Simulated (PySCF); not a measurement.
# Trend along the sixth-period p block: MCl molecules

MP2 with triple-zeta basis sets in PySCF, for the lowest determinant that a PBE0 search found; no spin–orbit coupling. De refers to high-spin ground-configuration atoms.

```json
{"M": "Tl", "basis": "x2c-TZVPPall", "reference, frozen orbitals": "RHF, 39", "state (unpaired electrons)": "singlet (closed shell)", "Re (Å)": "2.496", "ωe (cm⁻¹)": "290", "De (eV)": "4.44"}
{"M": "Pb", "basis": "x2c-TZVPPall", "reference, frozen orbitals": "UHF, 39", "state (unpaired electrons)": "doublet (π ↑)", "Re (Å)": "2.453", "ωe (cm⁻¹)": "324", "De (eV)": "3.69"}
{"M": "Bi", "basis": "x2c-TZVPPall", "reference, frozen orbitals": "UHF, 39", "state (unpaired electrons)": "triplet (π ↑↑)", "Re (Å)": "2.429", "ωe (cm⁻¹)": "345", "De (eV)": "2.83"}
{"M": "At", "basis": "def2-TZVPP", "reference, frozen orbitals": "RHF, 9", "state (unpaired electrons)": "singlet (closed shell)", "Re (Å)": "2.401", "ωe (cm⁻¹)": "377", "De (eV)": "2.33"}
```

The shortest bond is that of AtCl (2.401 Å), the longest that of TlCl (2.496 Å). TlCl is bound most strongly (4.44 eV) and AtCl least (2.33 eV).

The rows differ in basis set, which adds steps of its own.

The state changes along the series, so neighbouring rows are not always alike in their bonding.

Correlated steps freeze the inner cores (9 to 39 orbitals); shallow outer-core shells are correlated. These are scalar-relativistic numbers at best; spin–orbit coupling would shift them, the dissociation energy most. Where the molecule has an RHF reference, its open-shell atoms are computed with UHF. States were picked by a PBE0 search and need not be the measured ground states.
